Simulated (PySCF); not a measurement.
Sn(H)(F)2(OMe) (CH₄F₂OSn), SMILES C[O][SnH]([F])[F].

Coordinates come from a B3LYP-D3(BJ)/def2-SVP optimisation. The structure was generated by enumeration; whether it is a known compound was not checked. The def2 effective core potentials stand for the cores of Sn; spin–orbit coupling is left out. One conformer was computed; it need not be the lowest.

Two levels are set side by side: TDA-PBE/def2-SVPD (PySCF) and TDA-PBE0/def2-SVPD (PySCF). Vertical, same geometry. The lowest singlet is HOMO→LUMO 99 % with PBE and HOMO→LUMO 98 % with the other functional; states are paired by order. Differences are taken from unrounded values.

```tsv
quantity	TDA-PBE0	TDA-PBE	TDA-PBE minus TDA-PBE0
lowest singlet excitation (eV)	5.10	4.14	-0.96
lowest triplet excitation (TDA) (eV)	4.69	3.84	-0.85
first bright state (f over 0.05) (eV)	6.05	5.10	-0.94
its oscillator strength	0.07	0.05	-0.02
```

A lower first singlet is the usual sign of a functional without exact exchange. Differences between two approximate levels are no errors against the true value.

Rough cost on one machine, each run with all the roots and properties that it gave: TDA-PBE0 against TDA-PBE about 2 times.
